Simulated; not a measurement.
**Molecular dynamics of BClFH₃OS**

Input file:

```yaml
crystal:
  periodic: [false, false, false]
  atoms:
    - { symbol: B, position_ang: [-0.052908, 0.350105, 0.114837] }
    - { symbol: Cl, position_ang: [-0.38953, -0.501399, 2.296926] }
    - { symbol: F, position_ang: [1.158236, -0.081038, -0.165456] }
    - { symbol: O, position_ang: [-1.151927, 0.05101, -0.580514] }
    - { symbol: H, position_ang: [-1.194282, -0.840691, -0.89663] }
    - { symbol: S, position_ang: [-0.136625, 2.15838, 0.891868] }
    - { symbol: H, position_ang: [1.166659, 2.296443, 1.15492] }
    - { symbol: H, position_ang: [-0.398723, 1.197292, 2.025749] }
basis:
  gaussian: { orbitals: def2-SVP }
hamiltonian:
  xc: hf
md:
  timestep: 0.5
  n_steps: 200
  ensemble: nve
  temperature: 300.0
  initial_velocities: maxwell_boltzmann
  seed: 7060
```

Run as:

```bash
$ dft run input.yaml --threads 1 --pin off --max-ram 2048MiB --backend cpu --events-out ev --progress --plain --runs-dir out
```

It starts at the highest image of a converged band, a first-order saddle point between two minima.

Output, in part (one step line in 4, the closing report, with atoms numbered from 0):

```
md step     0: t =     0.00 fs  T =   300.0 K  F+E_penalty+E_count = -28774.19263433 eV  E_kin = 0.232668 eV  conserved = -28773.95996633 eV  (34 SCF iters)
md step     4: t =     2.00 fs  T =   263.1 K  F+E_penalty+E_count = -28774.16358562 eV  E_kin = 0.204015 eV  conserved = -28773.95957039 eV  (38 SCF iters)
md step     8: t =     4.00 fs  T =   220.1 K  F+E_penalty+E_count = -28774.13029374 eV  E_kin = 0.170714 eV  conserved = -28773.95958020 eV  (38 SCF iters)
md step    12: t =     6.00 fs  T =   209.2 K  F+E_penalty+E_count = -28774.12146189 eV  E_kin = 0.162241 eV  conserved = -28773.95922134 eV  (38 SCF iters)
md step    16: t =     8.00 fs  T =   309.4 K  F+E_penalty+E_count = -28774.19928613 eV  E_kin = 0.239984 eV  conserved = -28773.95930205 eV  (38 SCF iters)
md step    20: t =    10.00 fs  T =   528.9 K  F+E_penalty+E_count = -28774.36997349 eV  E_kin = 0.410194 eV  conserved = -28773.95977923 eV  (37 SCF iters)
md step    24: t =    12.00 fs  T =   647.8 K  F+E_penalty+E_count = -28774.46576725 eV  E_kin = 0.502380 eV  conserved = -28773.96338678 eV  (37 SCF iters)
md step    28: t =    14.00 fs  T =   379.2 K  F+E_penalty+E_count = -28774.25014658 eV  E_kin = 0.294055 eV  conserved = -28773.95609196 eV  (38 SCF iters)
md step    32: t =    16.00 fs  T =   922.7 K  F+E_penalty+E_count = -28774.67988092 eV  E_kin = 0.715610 eV  conserved = -28773.96427087 eV  (37 SCF iters)
md step    36: t =    18.00 fs  T =   879.9 K  F+E_penalty+E_count = -28774.64270907 eV  E_kin = 0.682437 eV  conserved = -28773.96027159 eV  (38 SCF iters)
md step    40: t =    20.00 fs  T =   771.0 K  F+E_penalty+E_count = -28774.55651862 eV  E_kin = 0.597983 eV  conserved = -28773.95853575 eV  (38 SCF iters)
md step    44: t =    22.00 fs  T =  1182.6 K  F+E_penalty+E_count = -28774.87751378 eV  E_kin = 0.917202 eV  conserved = -28773.96031147 eV  (37 SCF iters)
md step    48: t =    24.00 fs  T =  1455.7 K  F+E_penalty+E_count = -28775.09525883 eV  E_kin = 1.129013 eV  conserved = -28773.96624549 eV  (37 SCF iters)
md step    52: t =    26.00 fs  T =  1106.8 K  F+E_penalty+E_count = -28774.81429072 eV  E_kin = 0.858357 eV  conserved = -28773.95593385 eV  (38 SCF iters)
md step    56: t =    28.00 fs  T =  1564.4 K  F+E_penalty+E_count = -28775.17867370 eV  E_kin = 1.213305 eV  conserved = -28773.96536904 eV  (37 SCF iters)
md step    60: t =    30.00 fs  T =  1128.9 K  F+E_penalty+E_count = -28774.83420150 eV  E_kin = 0.875525 eV  conserved = -28773.95867651 eV  (38 SCF iters)
md step    64: t =    32.00 fs  T =  1130.3 K  F+E_penalty+E_count = -28774.83535207 eV  E_kin = 0.876618 eV  conserved = -28773.95873413 eV  (38 SCF iters)
md step    68: t =    34.00 fs  T =  1596.7 K  F+E_penalty+E_count = -28775.20306036 eV  E_kin = 1.238322 eV  conserved = -28773.96473861 eV  (37 SCF iters)
md step    72: t =    36.00 fs  T =  1186.6 K  F+E_penalty+E_count = -28774.87780817 eV  E_kin = 0.920279 eV  conserved = -28773.95752940 eV  (37 SCF iters)
md step    76: t =    38.00 fs  T =  1454.4 K  F+E_penalty+E_count = -28775.09314179 eV  E_kin = 1.127960 eV  conserved = -28773.96518211 eV  (37 SCF iters)
md step    80: t =    40.00 fs  T =  1396.8 K  F+E_penalty+E_count = -28775.04421829 eV  E_kin = 1.083303 eV  conserved = -28773.96091495 eV  (38 SCF iters)
md step    84: t =    42.00 fs  T =  1164.6 K  F+E_penalty+E_count = -28774.86115950 eV  E_kin = 0.903211 eV  conserved = -28773.95794864 eV  (39 SCF iters)
md step    88: t =    44.00 fs  T =  1645.5 K  F+E_penalty+E_count = -28775.23746424 eV  E_kin = 1.276185 eV  conserved = -28773.96127970 eV  (38 SCF iters)
md step    92: t =    46.00 fs  T =  1832.5 K  F+E_penalty+E_count = -28775.38675542 eV  E_kin = 1.421221 eV  conserved = -28773.96553438 eV  (37 SCF iters)
md step    96: t =    48.00 fs  T =  1593.6 K  F+E_penalty+E_count = -28775.19346116 eV  E_kin = 1.235955 eV  conserved = -28773.95750643 eV  (37 SCF iters)
md step   100: t =    50.00 fs  T =  2048.0 K  F+E_penalty+E_count = -28775.55290118 eV  E_kin = 1.588350 eV  conserved = -28773.96455117 eV  (37 SCF iters)
md step   104: t =    52.00 fs  T =  1670.9 K  F+E_penalty+E_count = -28775.25464652 eV  E_kin = 1.295895 eV  conserved = -28773.95875196 eV  (38 SCF iters)
md step   108: t =    54.00 fs  T =  1737.4 K  F+E_penalty+E_count = -28775.30641636 eV  E_kin = 1.347477 eV  conserved = -28773.95893892 eV  (38 SCF iters)
md step   112: t =    56.00 fs  T =  2148.6 K  F+E_penalty+E_count = -28775.63204870 eV  E_kin = 1.666356 eV  conserved = -28773.96569305 eV  (37 SCF iters)
md step   116: t =    58.00 fs  T =  1588.1 K  F+E_penalty+E_count = -28775.18753670 eV  E_kin = 1.231655 eV  conserved = -28773.95588189 eV  (38 SCF iters)
md step   120: t =    60.00 fs  T =  1880.8 K  F+E_penalty+E_count = -28775.42478931 eV  E_kin = 1.458699 eV  conserved = -28773.96608984 eV  (37 SCF iters)
md step   124: t =    62.00 fs  T =  1624.1 K  F+E_penalty+E_count = -28775.21970921 eV  E_kin = 1.259609 eV  conserved = -28773.96009985 eV  (38 SCF iters)
md step   128: t =    64.00 fs  T =  1347.3 K  F+E_penalty+E_count = -28775.00284200 eV  E_kin = 1.044890 eV  conserved = -28773.95795230 eV  (38 SCF iters)
md step   132: t =    66.00 fs  T =  1782.1 K  F+E_penalty+E_count = -28775.34369465 eV  E_kin = 1.382117 eV  conserved = -28773.96157739 eV  (38 SCF iters)
md step   136: t =    68.00 fs  T =  1829.1 K  F+E_penalty+E_count = -28775.38307364 eV  E_kin = 1.418567 eV  conserved = -28773.96450645 eV  (37 SCF iters)
md step   140: t =    70.00 fs  T =  1685.8 K  F+E_penalty+E_count = -28775.26676443 eV  E_kin = 1.307468 eV  conserved = -28773.95929610 eV  (38 SCF iters)
md step   144: t =    72.00 fs  T =  2063.4 K  F+E_penalty+E_count = -28775.56417904 eV  E_kin = 1.600286 eV  conserved = -28773.96389282 eV  (37 SCF iters)
md step   148: t =    74.00 fs  T =  1670.1 K  F+E_penalty+E_count = -28775.25351707 eV  E_kin = 1.295285 eV  conserved = -28773.95823177 eV  (38 SCF iters)
md step   152: t =    76.00 fs  T =  1845.2 K  F+E_penalty+E_count = -28775.39036510 eV  E_kin = 1.431043 eV  conserved = -28773.95932227 eV  (38 SCF iters)
md step   156: t =    78.00 fs  T =  2243.2 K  F+E_penalty+E_count = -28775.70593967 eV  E_kin = 1.739744 eV  conserved = -28773.96619601 eV  (37 SCF iters)
md step   160: t =    80.00 fs  T =  1693.5 K  F+E_penalty+E_count = -28775.26830511 eV  E_kin = 1.313414 eV  conserved = -28773.95489088 eV  (38 SCF iters)
md step   164: t =    82.00 fs  T =  2071.8 K  F+E_penalty+E_count = -28775.57318150 eV  E_kin = 1.606775 eV  conserved = -28773.96640619 eV  (37 SCF iters)
md step   168: t =    84.00 fs  T =  1700.5 K  F+E_penalty+E_count = -28775.27851270 eV  E_kin = 1.318841 eV  conserved = -28773.95967152 eV  (38 SCF iters)
md step   172: t =    86.00 fs  T =  1442.4 K  F+E_penalty+E_count = -28775.07662637 eV  E_kin = 1.118674 eV  conserved = -28773.95795274 eV  (38 SCF iters)
md step   176: t =    88.00 fs  T =  1869.4 K  F+E_penalty+E_count = -28775.41244034 eV  E_kin = 1.449797 eV  conserved = -28773.96264351 eV  (38 SCF iters)
md step   180: t =    90.00 fs  T =  1710.0 K  F+E_penalty+E_count = -28775.28868755 eV  E_kin = 1.326236 eV  conserved = -28773.96245160 eV  (36 SCF iters)
md step   184: t =    92.00 fs  T =  1690.0 K  F+E_penalty+E_count = -28775.27229654 eV  E_kin = 1.310670 eV  conserved = -28773.96162667 eV  (37 SCF iters)
md step   188: t =    94.00 fs  T =  1940.6 K  F+E_penalty+E_count = -28775.46771927 eV  E_kin = 1.505023 eV  conserved = -28773.96269633 eV  (37 SCF iters)
md step   192: t =    96.00 fs  T =  1614.5 K  F+E_penalty+E_count = -28775.21029814 eV  E_kin = 1.252123 eV  conserved = -28773.95817481 eV  (38 SCF iters)
md step   196: t =    98.00 fs  T =  1908.4 K  F+E_penalty+E_count = -28775.43984295 eV  E_kin = 1.480062 eV  conserved = -28773.95978119 eV  (38 SCF iters)
md step   200: t =   100.00 fs  T =  2266.9 K  F+E_penalty+E_count = -28775.72473297 eV  E_kin = 1.758123 eV  conserved = -28773.96661020 eV  (59 SCF iters)
Total energy: -28775.72473297 eV, -1057.4883790500 hartree
Atom 0 at     0.080433     0.935246    -0.377334 Å, force     0.272297    -0.569032     0.738962 eV/Å
Atom 1 at    -0.610501    -1.344702     3.180644 Å, force    -0.026938     0.900509    -0.371657 eV/Å
Atom 2 at     1.211745     0.226364    -0.351776 Å, force    -0.440324     0.396365    -0.215606 eV/Å
Atom 3 at    -1.087893     0.361809    -0.656036 Å, force    -0.257469    -0.944657    -0.253054 eV/Å
Atom 4 at    -1.103222    -0.595220    -0.674652 Å, force     0.147353     0.682740    -0.131607 eV/Å
Atom 5 at    -0.001473     2.648273     0.192908 Å, force     0.034738     0.383544    -0.119440 eV/Å
Atom 6 at     1.290528     2.819230     0.440371 Å, force     0.247702     0.042067    -0.000630 eV/Å
Atom 7 at    -0.595820    -2.496408     3.658482 Å, force     0.022642    -0.891535     0.353032 eV/Å
Dipole moment:     0.091964    -0.586707     0.110328 e Å
```

The run went to its last step. The conserved energy stayed within 0.84 meV per atom of its start (net change -0.83 meV per atom), so the integration is sound. The kinetic energy rose, since the run started high on the potential surface and went downhill. It ends in pieces (BFH2OS + ClH), so much of that is their flight and rotation, not heat. A run of 0.1 ps of so small a system gives no equilibrium averages. The orbitals stay closed-shell, which can raise the energy where a bond breaks towards radicals; this wasn't checked here.

Between its relaxed ends the band would form B1–S6, Cl2–H8 and break B1–Cl2, S6–H8. These pairs go: B1–S6 1.97 → 1.81 Å, Cl2–H8 1.72 → 1.25 Å, B1–Cl2 2.37 → 4.28 Å, S6–H8 1.51 → 6.23 Å. In the last frame they stand as after the step (other bonds may differ from the relaxed reactants and products). It ends as BFH2OS + ClH. Pairs count as bonded within 1.25 times the sum of covalent radii (0.12 Å more for H–H).

Last frame:

```xyz
8
Properties=species:S:1:pos:R:3
B 0.080 0.935 -0.377
Cl -0.611 -1.345 3.181
F 1.212 0.226 -0.352
O -1.088 0.362 -0.656
H -1.103 -0.595 -0.675
S -0.002 2.648 0.193
H 1.290 2.819 0.440
H -0.596 -2.496 3.659
```

Run time: 3.6 min on 1 thread of Intel(R) Xeon(R) 6975P-C (Granite Rapids) (shared host), peak memory 0.19 GiB.
